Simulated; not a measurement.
Computed with an electronic-structure code on PBE0-D4/def2-TZVP structures; ΔE is electronic, products minus reactants. CBS: MP2 limit from def2 TZ/QZ plus the TZ coupled-cluster correction, frozen cores. This one scheme is used for every species. Functionals use def2-TZVPP. B3LYP here is the variant with VWN-RPA as its local correlation; programs differ in this. HSE06 is defined as in plane-wave codes. For Ge outer-core shells are correlated without core-valence functions, which leaves a few kJ/mol of doubt a bond. Scalar relativity is left out up to krypton. One conformer a species, not always the lowest.

`[CH3][Zn][CH2][CH2][GeH3]` + PH₃ → `[CH3][Zn][PH2]` + `C[CH2][GeH3]`  (ligand exchange at a Zn–C bond)

`[CH3][Zn][CH2][CH2][GeH3]`:

```xyz
15

C    -2.779    0.993    0.849
Zn   -1.068    0.074    0.880
C     0.657   -0.861    0.964
C     1.778   -0.254    0.116
Ge    1.285   -0.175   -1.775
H    -3.338    0.741   -0.055
H    -3.393    0.722    1.712
H    -2.641    2.078    0.865
H     0.483   -1.902    0.665
H     0.962   -0.907    2.016
H     2.713   -0.821    0.203
H     2.010    0.768    0.430
H    -0.041    0.617   -1.888
H     2.345    0.517   -2.653
H     1.027   -1.590   -2.328
```

PH₃:

```xyz
4

P    -0.458    0.339    0.112
H     0.693    0.797   -0.582
H    -0.545   -0.849   -0.660
H     0.310   -0.287    1.130
```

`[CH3][Zn][PH2]`:

```xyz
8

C    -0.749   -0.793   -1.328
Zn    0.305   -0.027    0.119
P     1.592    0.838    1.800
H    -0.636   -0.204   -2.242
H    -1.809   -0.813   -1.066
H    -0.431   -1.816   -1.541
H     0.554    0.650    2.756
H     1.174    2.166    1.501
```

`C[CH2][GeH3]`:

Cartesian coordinates in Å:
```
C 0.223 -1.422 0.103
C -0.611 -0.232 -0.351
Ge 0.185 1.492 0.131
H 0.351 -1.430 1.188
H -0.244 -2.369 -0.179
H 1.221 -1.405 -0.342
H -1.612 -0.270 0.087
H -0.746 -0.244 -1.437
H 1.580 1.627 -0.511
H 0.346 1.590 1.660
H -0.694 2.662 -0.349
```

```csv
level,ΔE (kJ/mol),difference from CCSD(T)/CBS
LDA (SPW92),-78.1,3.0
PBE-D4,-82.9,-1.8
revPBE-D4,-81.9,-0.8
BLYP-D4,-78.6,2.5
r2SCAN-D4,-84.1,-3.0
B97M-V,-87.4,-6.3
PBE0-D4,-86.6,-5.5
B3LYP-D4,-82.2,-1.1
r2SCAN0-D4,-87.4,-6.3
HSE06-D4,-86.8,-5.7
BHLYP-D4,-86.1,-5.0
CAM-B3LYP-D4,-80.4,0.7
ωB97X-V,-81.1,0.0
ωB97M-V,-80.6,0.5
B2PLYP,-83.4,-2.3
PBE-QIDH,-85.4,-4.3
PBE,-86.4,-5.3
revPBE,-89.4,-8.3
BLYP,-85.6,-4.5
r2SCAN,-85.3,-4.2
PBE0,-89.8,-8.7
B3LYP,-87.8,-6.7
r2SCANh,-86.8,-5.7
r2SCAN0,-88.8,-7.7
HSE06,-90.0,-8.9
BHLYP,-91.0,-9.9
CAM-B3LYP,-83.9,-2.8
LC-ωPBE,-83.8,-2.7
RPA@PBE/def2-TZVPP,-67.8,13.3
HF/def2-SVP,-94.2,-13.1
MP2/def2-SVP,-69.3,11.8
CCSD/def2-SVP,-72.5,8.6
CCSD(T)/def2-SVP,-69.6,11.5
HF/def2-TZVPP,-98.2,-17.1
SCS-MP2/def2-TZVPP,-75.5,5.6
HF/def2-QZVPP,-98.6,-17.5
MP2/def2-QZVPP,-77.7,3.4
SCS-MP2/def2-QZVPP,-78.7,2.4
HF/CBS(def2),-98.7,-17.6
MP2/CBS(def2),-79.8,1.3
CCSD(T)/CBS,-81.1,0
```

Largest T1 diagnostic among the species: 0.014.

In def2-TZVPP, CCSD(T) changes the Hartree–Fock value by +22.2 kJ/mol (the triples alone add +2.5 kJ/mol) and MP2 changes it by +23.5 kJ/mol. Leaving LDA and LC-ωPBE aside and taking each functional with its dispersion term where it has one, the values spread over 8.8 kJ/mol, from r2SCAN0-D4 to BLYP-D4. LDA lies +8.3 kJ/mol from PBE without D4.

CCSD(T)/CBS has its own doubt, a few kJ/mol and more with outer-core shells, so smaller differences from it don't rank the levels.

Wall-clock times of runs on species here (4 to 15 atoms): CCSD(T)/def2-SVP single point (2 runs), 0.2 to 3.4 s each on 2 to 4 threads; PBE-D4/def2-TZVPP single point (4 runs), 0.7 to 7 s each on 2 to 4 threads, plus one NVIDIA H100 GPU for one of the runs; CAM-B3LYP-D4/def2-TZVPP single point (4 runs), 0.75 to 11 s each on 2 to 4 threads, plus one NVIDIA H100 GPU for one of the runs; r2SCAN-D4/def2-TZVPP single point (4 runs), 1.6 to 8.5 s each on 2 to 4 threads, plus one NVIDIA H100 GPU for one of the runs; CCSD(T)/def2-QZVPP single point (2 runs), 10 to 23 s each on 2 threads, plus one NVIDIA H100 GPU for one of the runs; PBE0-D4/def2-TZVP vibrational analysis (4 runs), 8.5 s to 3.3 min each on 2 to 4 threads, plus one NVIDIA H100 GPU for one of the runs. They ran on various AMD EPYC and Arm Neoverse processors (where recorded). Some hosts and some GPUs were shared, and the program was a development build.
